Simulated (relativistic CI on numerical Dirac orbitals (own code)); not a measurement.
## U3+: 5f valence photoemission

Computed with this model: Dirac-Coulomb-Breit CI, orbitals from a KLI potential per configuration, QED by a radiative potential, multiplet model of photoemission in the sudden approximation, unscaled Slater integrals; configurations [Rn] 5f3 → [Rn] 5f2; 80 K; Lorentzian 0.2 eV and Gaussian 0.3 eV FWHM. Energies are those of the free ion, without screening or charge transfer. The energies are binding energies and can lie tens of eV above those of solids. S is read from ⟨S²⟩ = S(S + 1).

free ion: ground-state S = 1.42, centroid 31.34 eV. Peaks (eV, height): 31.1 (100), 31.9 (39).

Strongest unbroadened transitions for free ion:

```json
{"Energy (eV)": "31.12", "Relative strength": "100.0"}
{"Energy (eV)": "31.82", "Relative strength": "8.6"}
{"Energy (eV)": "31.88", "Relative strength": "28.6"}
{"Energy (eV)": "32.36", "Relative strength": "0.5"}
{"Energy (eV)": "32.38", "Relative strength": "2.1"}
{"Energy (eV)": "32.48", "Relative strength": "0.2"}
{"Energy (eV)": "33.21", "Relative strength": "0.1"}
{"Energy (eV)": "34.36", "Relative strength": "0.0"}
```
